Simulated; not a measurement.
B(Cl)(vinyl)(NH2) (C2H5BClN), SMILES C=CB(N)Cl.

Geometry: PBE0-D3(BJ)/def2-SVP. This is a generated structure with no PubChem entry under its InChIKey; it may be hypothetical. The values are those of a single conformer.

Two levels are set side by side: PBE/def2-SVPD and CAM-B3LYP/def2-SVPD. Energy differences of separate SCF runs at the same geometry; the states with an electron removed or added have multiplicity 2 and 2. Differences are taken from unrounded values.

```csv
quantity,CAM-B3LYP
vertical ionisation energy (eV),10.12
vertical singlet–triplet gap (eV),3.96
```

Problem. What does PBE give, and how far is it from CAM-B3LYP? (The exact figures need the calculation; the answer reports its results.)

Solution. 
```csv
quantity,PBE,PBE minus CAM-B3LYP
vertical ionisation energy (eV),9.65,-0.47
vertical singlet–triplet gap (eV),3.96,0.00
```
